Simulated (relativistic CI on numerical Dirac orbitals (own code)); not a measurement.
## Sensitivity of the levels of Ra⁺ to α and to the nuclear radius

Calculated at this level of theory: Dirac-Coulomb-Breit CI, separate exchange-only KLI orbitals for each configuration, valence Slater integrals scaled by 0.85, P86 correlation energy added to each configuration, derivatives by finite differences, QED left out (own radial code, finite nucleus).

CI space (outside the closed core [Rn]): 7s, 6d, 7p, 8s, 7d, 5f, 8p, 9s. Levels of other configurations are missing.

With x = (α/α₀)² − 1 an excitation energy changes as ω = ω₀ + qx; K = 2q/ω₀ is the relative enhancement. Terms are leading LS components, so labels can repeat. The field-shift factor is F = δν/δ⟨r²⟩ for the transition from the lowest level.

Lowest level 7s 2S_1/2.

```csv
Level,ω₀ (cm⁻¹),q (cm⁻¹),K,F (GHz/fm²)
6d 2D_3/2,11946.3,19350,3.24,-48.9
6d 2D_5/2,12637.3,18970,3,-47.3
7p 2P°_1/2,20508.0,6477,0.632,-38.7
7p 2P°_3/2,24415.9,11860,0.972,-41.1
8s 2S_1/2,41317.6,8072,0.391,-27.9
7d 2D_3/2,46375.2,12890,0.556,-41.8
7d 2D_5/2,46749.9,13040,0.558,-41.5
8p 2P°_1/2,48875.0,9682,0.396,-39.3
5f 2F°_7/2,49976.8,12770,0.511,-41
5f 2F°_5/2,50288.8,12840,0.511,-40.8
8p 2P°_3/2,50308.0,11620,0.462,-40.2
9s 2S_1/2,57008.8,9974,0.35,-34.4
```

For a near-neutral ion this model can misplace configurations by up to about 10,000 cm⁻¹ (more where the count of f electrons changes) and terms by 10 to 25 % of their spread. Rates follow the energies as ν³ (E1, M1) or ν⁵ (E2), so they and the lifetimes can be off by large factors. The fine structure of a lone outer electron comes out too small, for d and f at times inverted, and misplaced configurations move strength between like terms.
